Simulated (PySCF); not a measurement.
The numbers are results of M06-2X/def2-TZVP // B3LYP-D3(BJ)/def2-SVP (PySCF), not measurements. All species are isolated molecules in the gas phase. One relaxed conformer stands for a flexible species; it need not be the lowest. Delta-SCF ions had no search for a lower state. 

Reference species (SMILES): `[Br][In]([Br])[Br]` (neutral, multiplicity 1).

| Quantity | Result |
|---|---|
| HOMO–LUMO gap | 7.54 eV |
| HOMO | -9.96 eV |
| vertical ionisation energy (Delta-SCF) | 11.04 eV |

Changed species: `C[N]([In]([N](C)C)[Br])C` (C–N–In–Br torsion 174°, Br–In–N–C torsion -11°) (2 of 3 Br replaced by N(CH3)2; the reference has 0 of 3 Br replaced by N(CH3)2).

Task: Predict the effect on the HOMO–LUMO gap, HOMO and vertical ionisation energy (Delta-SCF).

Result: the HOMO–LUMO gap decreases by 1.02 eV, to 6.52 eV; the HOMO rises by 2.65 eV, to -7.31 eV; the vertical ionisation energy (Delta-SCF) falls by 3.12 eV, to 7.92 eV.
